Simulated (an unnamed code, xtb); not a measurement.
One start, two levels: [H9Si4]+ (intended: bonds 9 H–Si, 3 Si–Si), torsions set: Si1-Si2-Si3-Si4 = 60 deg, Si2-Si3-Si4-H11 = 90 deg.

```xyz
13

Si    -1.5533     1.7090    -1.4883
Si    -1.3733    -0.4708    -0.6193
Si     0.7605    -1.3060     0.0476
Si     1.7806    -0.0440     1.7429
H     -0.4860     2.3698    -2.2498
H     -2.5631     2.7856    -1.4600
H     -2.3882    -0.3643     0.4535
H     -2.0744    -1.1775    -1.7119
H      0.4559    -2.7184     0.3323
H      1.4526    -1.3591    -1.2536
H      1.3681    -0.5933     3.0310
H      3.2307    -0.1863     1.5675
H      1.3896     1.3561     1.6082
```
Charge +1, spin multiplicity 1.

With GFN2-xTB as run in xtb the first stationary point (minimum) lies 2.02 kcal/mol below the start; the intended bonds are there; point group C1.

**Question.** What does PBE0/def2-TZVP, restricted as run in the unnamed code give from the same start?

**Answer.** A different structure: the first stationary point (minimum) lies 26.1 kcal/mol below the start; it rearranges (formed Si1–H10); point group C1.
Bond lengths (Å): Si1–Si2 2.316, Si1–H5 1.477, Si1–H6 1.478, Si1–H10 1.675, Si2–Si3 2.334, Si2–H7 1.475, Si2–H8 1.475, Si3–Si4 2.362, Si3–H9 1.484, Si3–H10 1.682, Si4–H11 1.480, Si4–H12 1.479, Si4–H13 1.480; angles (°): Si2–Si1–H5 121.2, Si2–Si1–H6 120.1, Si2–Si1–H10 92.6, H5–Si1–H6 116.8, H5–Si1–H10 96.8, H6–Si1–H10 94.6, Si1–Si2–Si3 70.0, Si1–Si2–H7 113.8, Si1–Si2–H8 114.9, Si3–Si2–H7 115.2, Si3–Si2–H8 114.8, H7–Si2–H8 118.8, Si2–Si3–Si4 125.9, Si2–Si3–H9 111.4 (the first ones only). PBE0: Another start of this set ends 2.43 kcal/mol lower at this level (bonds 10 H–Si, 3 Si–Si; C1). Bonds are judged by distance (1.2 times the sum of covalent radii, 1.32 for bridging hydrogen, 1.5 where pieces are held stiffly; atoms across a flat four-ring of two O, N, S or halogen bridges, and doubly bridged s-block atoms, are not joined).
